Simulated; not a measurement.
The aluminium ion Al2+, 11 electrons, occupied as [He] 2s2 2p5.75 3s1 4f0.25 (fractional occupations, a model configuration).

Method: non-relativistic Kohn-Sham, exchange-only LDA, spin-polarised, spherical densities, point nucleus; open shells are filled with parallel spins first; computed with a radial shooting solver on a logarithmic mesh with Libxc functionals.

Energy parts (eV):
total: -6496.112
kinetic: 6496.112
electron-nucleus: -15306.057
Hartree: 2745.715
exchange: -431.882

Orbitals (lengths in bohr, moments of r in powers of bohr; <r^-3> diverges for s and p1/2; r(90%) holds 90 % of the orbital's charge):
orbital,occ.,eigenvalue (eV),<r^2>,<r>,<r^-3>,r(90%)
1s up,1,-1528.441,0.01970,0.1210,-,0.216
1s down,1,-1527.861,0.01969,0.1209,-,0.216
2s up,1,-132.6274,0.4685,0.6254,-,0.989
2s down,1,-131.6401,0.4671,0.6248,-,0.987
2p up,3,-95.5482,0.4492,0.5953,36.41,1.01
2p down,2.75,-94.4750,0.4460,0.5940,36.43,1.00
3s up,1,-26.1210,5.198,2.132,-,3.17
3s down,0,-22.1685,5.274,2.138,-,3.22
3p up,0,-19.3336,6.798,2.426,3.122,3.66
3p down,0,-15.4551,7.341,2.504,3.065,3.85
3d up,0,-11.0511,11.84,3.176,0.1199,4.94
3d down,0,-7.8253,16.22,3.687,0.09396,5.86
4s up,0,-9.8170,28.06,4.992,-,7.16
4s down,0,-7.8981,31.99,5.329,-,7.66
4f up,0.25,-4.8623,53.02,6.892,0.007192,10.0
4f down,0,-3.5207,80.58,8.486,0.003845,12.4
5f up,0,-2.8244,166.1,12.04,0.004066,17.4
5f down,0,-2.2417,261.2,15.15,0.001968,21.7

The highest occupied level is 4f up at -4.862 eV. The configuration is held as typed, so some empty levels lie below it. Spin moment in Bohr magnetons: 1.5.

The run behind this took 0.1 s of wall time on one thread (processor not recorded).
